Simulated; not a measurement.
Consider the formal exchange of groups at the Si–O bond: `O=CO[SiH2]CO` + `C[SeH]` → `OC[SiH2][SeH]` + `COC=O`.

Computed with an electronic-structure code on PBE0-D4/def2-TZVP structures; ΔE is electronic, products minus reactants. CBS: MP2 limit from def2 TZ/QZ plus the TZ coupled-cluster correction, frozen cores. For Se outer-core shells are correlated without core-valence functions, which leaves a few kJ/mol of doubt a bond. Scalar relativity is left out up to krypton. One conformer a species, not always the lowest.

`O=CO[SiH2]CO`:

```xyz
12

O     1.961    0.310    1.174
C     1.552   -0.776    1.479
O     0.321   -1.211    1.248
Si   -0.819   -0.162    0.540
C    -0.252    0.408   -1.158
O    -1.413    0.916   -1.801
H     2.159   -1.540    1.985
H    -2.023   -1.013    0.434
H    -1.051    0.975    1.460
H     0.188   -0.435   -1.711
H     0.528    1.168   -1.040
H    -1.151    1.361   -2.610
```

`C[SeH]`:

Cartesian coordinates in Å:
```
C -0.107 0.533 0.051
Se 0.824 -1.130 0.460
H 0.042 0.809 -0.990
H 0.340 1.292 0.692
H -1.166 0.445 0.282
H 0.067 -1.949 -0.495
```

`OC[SiH2][SeH]`:

Cartesian coordinates in Å:
```
O -1.174 1.435 0.002
C -0.781 0.213 0.593
Si 0.272 -0.755 -0.636
Se 2.242 0.268 -1.150
H -1.653 1.956 0.651
H -1.647 -0.414 0.860
H -0.199 0.364 1.513
H 0.535 -2.095 -0.046
H -0.442 -0.889 -1.929
H 2.846 -0.083 0.142
```

`COC=O`:

```xyz
8

C    -0.256    0.113    0.988
O     0.800    0.026    0.031
C     0.411   -0.138   -1.230
O    -0.721   -0.215   -1.608
H    -0.855   -0.799    0.979
H     0.227    0.243    1.953
H    -0.904    0.962    0.765
H     1.298   -0.192   -1.878
```

```tsv
species	CCSD(T)/CBS(def2) energy (Eh)
`O=CO[SiH2]CO`	-594.34351
`C[SeH]`	-2441.15625
`OC[SiH2][SeH]`	-2806.62969
`COC=O`	-228.84804
```

**Question.** Work out ΔE.

**Answer.** ΔE = (-2806.62969) + (-228.84804) − (-594.34351) − (-2441.15625) = 0.02203 Eh = +13.8 kcal/mol.

Largest T1 diagnostic among the species: 0.015.

From PBE to PBE0 (25 % exact exchange), in def2-TZVPP and without D4, ΔE moves by +0.7 kcal/mol.

Wall times of runs on species here (6 to 12 atoms): PBE0-D4/def2-TZVPP single point (4 runs), 1.5 to 3.2 s each; PBE0-D4/def2-TZVP relaxation (4 runs), 9.5 to 41 s each; PBE0-D4/def2-TZVP vibrational analysis (3 runs), 43 s to 4.2 min each; CCSD(T)/def2-TZVPP single point (4 runs), 17 s to 5.6 min each. They ran on 2 to 4 threads of Arm Neoverse V1 or Arm Neoverse V2 (where recorded). Some hosts were shared, and the program was a development build.
